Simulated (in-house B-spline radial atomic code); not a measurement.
Whole-atom quantities along the 26-electron series, configuration [Ar] 3d8. Computed with an all-electron radial atomic-structure program (B-spline basis): non-relativistic Hartree-Fock, average of the configuration, point nuclei.

This level leaves out relativity, spin-orbit splitting included, which matters for heavy ions.

| ion | Z | E/Z² (Eh) | Σ<r²> (bohr²) | n(0)/Z³ (bohr⁻³) | Lamb diamagnetic shielding (ppm) | repulsion over attraction |
| --- | --- | --- | --- | --- | --- | --- |
| Au53+ | 79 | -2.494 | 0.6206 | 0.71485 | 7510.36 | 0.068668 |
| Hg54+ | 80 | -2.4986 | 0.60232 | 0.71514 | 7612.93 | 0.06787 |
| Tl55+ | 81 | -2.5031 | 0.58483 | 0.71541 | 7715.51 | 0.067089 |
| Pb56+ | 82 | -2.5075 | 0.5681 | 0.71569 | 7818.08 | 0.066327 |
| Bi57+ | 83 | -2.5118 | 0.55208 | 0.71595 | 7920.65 | 0.065581 |
| Po58+ | 84 | -2.516 | 0.53673 | 0.71622 | 8023.22 | 0.064851 |
| At59+ | 85 | -2.5201 | 0.52202 | 0.71647 | 8125.8 | 0.064138 |
| Rn60+ | 86 | -2.5241 | 0.5079 | 0.71672 | 8228.37 | 0.063439 |
| Fr61+ | 87 | -2.5281 | 0.49435 | 0.71697 | 8330.94 | 0.062756 |

With what power of Z does the column «Σ<r²> (bohr²)» change over this range?

A fit of the logarithm of its size against log Z from Z = 79 to 87 has slope -2.36. Unscreened non-relativistic hydrogenic orbitals would give -2.

Time and hardware: 9 timed runs behind this took 0.03 to 0.05 s of wall time each (median 0.05 s), on one thread (processor not recorded).
